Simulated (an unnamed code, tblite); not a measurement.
Forces on cis-V(THF)2Br4 (C₈H₁₆Br₄O₂V) at its PBE-D4/def2-SVP geometry. Charge 0, multiplicity 2.

The xTB rows come from tblite. Single mean-field runs in def2-TZVP are fitted with def2-universal-jkfit. Another isomer (doublet) lies 0.05 eV lower at PBE0-D4/def2-TZVP; other spin states weren't run for this one.

GFN1-xTB (tblite), largest force 1.13 eV/Å:

```xyz
31
positions Å, forces eV/Å
Br    0.356    2.478   -3.266    0.346    0.482   -0.192
Br   -1.855   -0.229   -3.677   -0.450   -0.334   -0.295
Br   -2.164    1.971   -0.894   -0.207    0.107    0.281
Br    1.409   -0.858   -2.581    0.282   -0.220    0.061
C    -0.173   -1.859    0.062   -0.053    0.392   -0.438
C    -1.075   -2.564    1.065    0.065   -0.249    0.443
C    -2.389   -2.659    0.278   -0.355   -0.368    0.070
C    -2.449   -1.307   -0.427    0.547    0.380   -0.156
C     0.407    1.513    1.024   -0.155   -0.086   -0.557
C     1.696    1.660    1.821    0.133   -0.037    0.490
C     2.620    2.316    0.787    0.395    0.309    0.116
C     2.253    1.578   -0.496   -0.600   -0.293   -0.119
O    -1.051   -0.916   -0.616   -0.347   -0.855    0.639
O     0.847    1.206   -0.329    0.666    0.388    0.820
V    -0.429    0.636   -1.983   -0.195    0.305   -0.920
H     0.668   -1.287    0.498   -0.405   -0.265   -0.054
H     0.245   -2.554   -0.699   -0.190    0.177    0.326
H    -0.670   -3.547    1.372   -0.227    0.428   -0.216
H    -1.208   -1.945    1.978    0.049   -0.262   -0.468
H    -2.334   -3.483   -0.463    0.003    0.401    0.334
H    -3.277   -2.834    0.917    0.454    0.138   -0.243
H    -2.928   -1.324   -1.425    0.161   -0.138    0.371
H    -2.929   -0.513    0.182    0.119   -0.361   -0.145
H    -0.265    0.699    1.357    0.375    0.291   -0.050
H    -0.184    2.453    0.991    0.270   -0.292    0.076
H     1.552    2.267    2.737    0.078   -0.217   -0.484
H     2.089    0.666    2.125   -0.189    0.466   -0.195
H     2.387    3.397    0.694    0.076   -0.516    0.040
H     3.696    2.219    1.029   -0.519   -0.035   -0.086
H     2.330    2.185   -1.420    0.002   -0.109    0.421
H     2.825    0.637   -0.642   -0.127    0.374    0.128
```

GFN2-xTB (tblite), largest force 0.82 eV/Å:

```
Br -0.209 -0.353 0.202
Br 0.309 0.192 0.265
Br 0.101 -0.047 -0.199
Br -0.162 0.138 -0.089
C -0.280 0.480 -0.464
C 0.073 -0.270 0.457
C -0.373 -0.417 0.068
C 0.725 0.328 -0.182
C 0.032 -0.115 -0.706
C 0.134 -0.029 0.517
C 0.416 0.351 0.134
C -0.766 -0.248 -0.045
O -0.205 -0.597 0.373
O 0.406 0.308 0.534
V -0.121 0.184 -0.557
H -0.354 -0.278 -0.088
H -0.247 0.159 0.344
H -0.260 0.523 -0.219
H 0.038 -0.287 -0.492
H 0.015 0.460 0.369
H 0.527 0.135 -0.308
H 0.129 -0.116 0.424
H 0.143 -0.383 -0.137
H 0.318 0.316 -0.049
H 0.334 -0.281 0.080
H 0.097 -0.290 -0.551
H -0.187 0.501 -0.204
H 0.071 -0.585 0.038
H -0.611 -0.006 -0.107
H 0.052 -0.155 0.438
H -0.143 0.381 0.155
```

PBE-D4/def2-TZVP (unnamed code), largest force 0.37 eV/Å:

```
Br 0.010 0.067 -0.052
Br -0.033 -0.031 -0.076
Br -0.027 0.033 0.021
Br 0.032 -0.035 -0.023
C 0.323 -0.165 0.046
C 0.075 -0.066 0.235
C -0.194 -0.196 -0.020
C -0.336 0.046 -0.041
C -0.256 0.074 0.244
C 0.026 -0.080 0.242
C 0.192 0.194 0.012
C 0.290 0.026 -0.180
O 0.030 0.093 -0.087
O -0.075 -0.031 -0.107
V 0.007 -0.002 0.020
H -0.268 -0.154 -0.113
H -0.144 0.195 0.218
H -0.107 0.261 -0.105
H 0.033 -0.158 -0.245
H -0.009 0.227 0.194
H 0.251 0.073 -0.171
H 0.156 -0.003 0.292
H 0.143 -0.231 -0.150
H 0.214 0.216 -0.100
H 0.185 -0.256 0.003
H 0.029 -0.152 -0.266
H -0.102 0.260 -0.090
H 0.053 -0.295 0.022
H -0.297 0.003 -0.073
H -0.038 -0.177 0.286
H -0.163 0.262 0.065
```

Wall time with 31 atoms in the input: PBE-D4/def2-TZVP single point in the unnamed code, 9 s on one NVIDIA H100 GPU, with 4 threads of AMD EPYC 7R13. The times give a sense of scale. The hosts and some GPUs were shared, so the times are rough. The unnamed code was a development build.
